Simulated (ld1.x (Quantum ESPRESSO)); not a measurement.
## Logarithmic derivatives: Cd (Z = 48), PAW

- Element: cadmium (Cd)
- Generator: ld1.x (Quantum ESPRESSO) 7.5
- Type: PAW
- Functional: LDA (PZ)
- Relativity: scalar-relativistic
- Frozen core: [Ar] 3d10
- Valence charge: 20
- Reference configuration: 4s2 4p6 4d10 5s1 5p0 (charge +1)
- Partial waves: 4s (bound): rcut 1.15, rcutus 1.30 bohr; 5s (bound): rcut 1.15, rcutus 1.30 bohr; 4p (bound): rcut 1.55, rcutus 1.80 bohr; 5p (bound, empty): rcut 1.55, rcutus 1.80 bohr; 4d (bound): rcut 1.50, rcutus 2.00 bohr; 4d channel at -0.25 Ry: rcut 1.50, rcutus 2.00 bohr
- Local potential: all-electron potential smoothed inside 1.00 bohr (lloc = -1)
- Core correction: Bessel-smoothed model core inside 0.90 bohr
- Augmentation charge: PSQ, inside the norm-conserving radii

The phase is arctan(r·u′/u) with u = r·R(r), unwrapped; energies in Ry, scanned from -10 to 5 Ry. A pole is an energy at which the radial function vanishes at the test radius. The pseudo phase is shifted by a multiple of π to meet the all-electron one at the reference energy, and phase errors are pseudo minus all-electron; the curves can meet again beyond the range given. Levels narrower than the energy grid can be missing from the lists of poles.

```
channel  radius (bohr)  reference energy (Ry)  poles, all-electron       poles, pseudo  unbroken range about the reference energy with phases within 0.05 rad  phase error 1 Ry above the reference energy (rad)
      s           2.19                  -0.99          -8.40, 2.81         -8.40, 2.78                                                        the whole range                                             -0.000
      p           2.19                  -0.56          -5.49, 4.46         -5.47, 3.25                                                            -5.0 to 0.4                                             -0.056
      d           2.19                  -1.52                -1.11  -2.66, -1.14, 0.40                                                            -1.6 to 0.1                                             -0.004
```

The ghost test of this file was not conclusive. Its overlap operator is not positive definite in a basis up to 400 Ry (lowest eigenvalue p -0.43, d -4.51), so the file is unfit for use: the generalised eigenproblem breaks down once the basis is large enough, and its test numbers describe a broken file.

Phases in the s channel:

```json
{"E (Ry)": "-10.00", "all-electron": "1.404", "pseudo": "1.404"}
{"E (Ry)": "-9.76", "all-electron": "1.400", "pseudo": "1.400"}
{"E (Ry)": "-9.52", "all-electron": "1.396", "pseudo": "1.396"}
{"E (Ry)": "-9.28", "all-electron": "1.390", "pseudo": "1.390"}
{"E (Ry)": "-9.04", "all-electron": "1.382", "pseudo": "1.382"}
{"E (Ry)": "-8.80", "all-electron": "1.366", "pseudo": "1.366"}
{"E (Ry)": "-8.56", "all-electron": "1.283", "pseudo": "1.283"}
{"E (Ry)": "-8.32", "all-electron": "-1.675", "pseudo": "-1.675"}
{"E (Ry)": "-8.08", "all-electron": "-1.726", "pseudo": "-1.726"}
{"E (Ry)": "-7.84", "all-electron": "-1.740", "pseudo": "-1.740"}
{"E (Ry)": "-7.60", "all-electron": "-1.749", "pseudo": "-1.749"}
{"E (Ry)": "-7.36", "all-electron": "-1.756", "pseudo": "-1.756"}
{"E (Ry)": "-7.12", "all-electron": "-1.762", "pseudo": "-1.762"}
{"E (Ry)": "-6.88", "all-electron": "-1.768", "pseudo": "-1.768"}
{"E (Ry)": "-6.64", "all-electron": "-1.774", "pseudo": "-1.774"}
{"E (Ry)": "-6.40", "all-electron": "-1.780", "pseudo": "-1.780"}
{"E (Ry)": "-6.16", "all-electron": "-1.786", "pseudo": "-1.786"}
{"E (Ry)": "-5.92", "all-electron": "-1.793", "pseudo": "-1.793"}
{"E (Ry)": "-5.68", "all-electron": "-1.800", "pseudo": "-1.800"}
{"E (Ry)": "-5.44", "all-electron": "-1.808", "pseudo": "-1.808"}
{"E (Ry)": "-5.20", "all-electron": "-1.817", "pseudo": "-1.817"}
{"E (Ry)": "-4.96", "all-electron": "-1.826", "pseudo": "-1.826"}
{"E (Ry)": "-4.72", "all-electron": "-1.837", "pseudo": "-1.837"}
{"E (Ry)": "-4.48", "all-electron": "-1.848", "pseudo": "-1.848"}
{"E (Ry)": "-4.24", "all-electron": "-1.861", "pseudo": "-1.861"}
{"E (Ry)": "-4.00", "all-electron": "-1.876", "pseudo": "-1.876"}
{"E (Ry)": "-3.76", "all-electron": "-1.893", "pseudo": "-1.893"}
{"E (Ry)": "-3.52", "all-electron": "-1.913", "pseudo": "-1.913"}
{"E (Ry)": "-3.28", "all-electron": "-1.936", "pseudo": "-1.936"}
{"E (Ry)": "-3.04", "all-electron": "-1.964", "pseudo": "-1.964"}
{"E (Ry)": "-2.80", "all-electron": "-1.997", "pseudo": "-1.997"}
{"E (Ry)": "-2.56", "all-electron": "-2.039", "pseudo": "-2.039"}
{"E (Ry)": "-2.32", "all-electron": "-2.092", "pseudo": "-2.092"}
{"E (Ry)": "-2.08", "all-electron": "-2.162", "pseudo": "-2.162"}
{"E (Ry)": "-1.84", "all-electron": "-2.256", "pseudo": "-2.256"}
{"E (Ry)": "-1.60", "all-electron": "-2.389", "pseudo": "-2.389"}
{"E (Ry)": "-1.36", "all-electron": "-2.581", "pseudo": "-2.581"}
{"E (Ry)": "-1.12", "all-electron": "-2.858", "pseudo": "-2.858"}
{"E (Ry)": "-0.88", "all-electron": "-3.217", "pseudo": "-3.217"}
{"E (Ry)": "-0.64", "all-electron": "-3.590", "pseudo": "-3.590"}
{"E (Ry)": "-0.40", "all-electron": "-3.892", "pseudo": "-3.892"}
{"E (Ry)": "-0.16", "all-electron": "-4.106", "pseudo": "-4.106"}
{"E (Ry)": "0.08", "all-electron": "-4.253", "pseudo": "-4.253"}
{"E (Ry)": "0.32", "all-electron": "-4.357", "pseudo": "-4.357"}
{"E (Ry)": "0.56", "all-electron": "-4.433", "pseudo": "-4.434"}
{"E (Ry)": "0.80", "all-electron": "-4.491", "pseudo": "-4.492"}
{"E (Ry)": "1.04", "all-electron": "-4.537", "pseudo": "-4.537"}
{"E (Ry)": "1.28", "all-electron": "-4.574", "pseudo": "-4.574"}
{"E (Ry)": "1.52", "all-electron": "-4.604", "pseudo": "-4.605"}
{"E (Ry)": "1.76", "all-electron": "-4.630", "pseudo": "-4.631"}
{"E (Ry)": "2.00", "all-electron": "-4.653", "pseudo": "-4.654"}
{"E (Ry)": "2.24", "all-electron": "-4.673", "pseudo": "-4.674"}
{"E (Ry)": "2.48", "all-electron": "-4.691", "pseudo": "-4.692"}
{"E (Ry)": "2.72", "all-electron": "-4.707", "pseudo": "-4.708"}
{"E (Ry)": "2.96", "all-electron": "-4.722", "pseudo": "-4.724"}
{"E (Ry)": "3.20", "all-electron": "-4.736", "pseudo": "-4.738"}
{"E (Ry)": "3.44", "all-electron": "-4.750", "pseudo": "-4.752"}
{"E (Ry)": "3.68", "all-electron": "-4.763", "pseudo": "-4.766"}
{"E (Ry)": "3.92", "all-electron": "-4.775", "pseudo": "-4.779"}
{"E (Ry)": "4.16", "all-electron": "-4.788", "pseudo": "-4.792"}
{"E (Ry)": "4.40", "all-electron": "-4.801", "pseudo": "-4.806"}
{"E (Ry)": "4.64", "all-electron": "-4.813", "pseudo": "-4.820"}
{"E (Ry)": "4.88", "all-electron": "-4.827", "pseudo": "-4.835"}
```

The run behind this took 1.6 s (wall time) on one thread (processor not recorded).
